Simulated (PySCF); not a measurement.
H9PSi3, SMILES [SiH3]P([SiH3])[SiH3]. Heavy atoms are numbered as in [SiH3:1][P:2]([SiH3:3])[SiH3:4]. Hydrogens are named by the atom that carries them.

Coordinates come from a PBE0-D3(BJ)/def2-SVP optimisation.

All values below come from PySCF with PBE/def2-TZVP.

ESP charges are fitted to the potential on shells at 1.4 to 2.0 van der Waals radii. Atomic charges (e), one atom of each kind:

| atom | Mulliken | meta-Löwdin | IAO | Löwdin | ESP fit |
|---|---|---|---|---|---|
| Si1 (SiH3) | 0.07 | 0.29 | 0.37 | 0.03 | 0.10 |
| P2 | -0.16 | -0.30 | -0.30 | 0.16 | -0.16 |
| H on Si1 | -0.01 | -0.06 | -0.09 | -0.03 | -0.01 |

Computed Mayer and Wiberg (Löwdin basis) orders of the bonds:
| bond | Mayer | Wiberg |
|---|---|---|
| Si1–P2 | 1.02 | 1.28 |
| P2–Si3 | 1.02 | 1.28 |
| P2–Si4 | 1.02 | 1.28 |
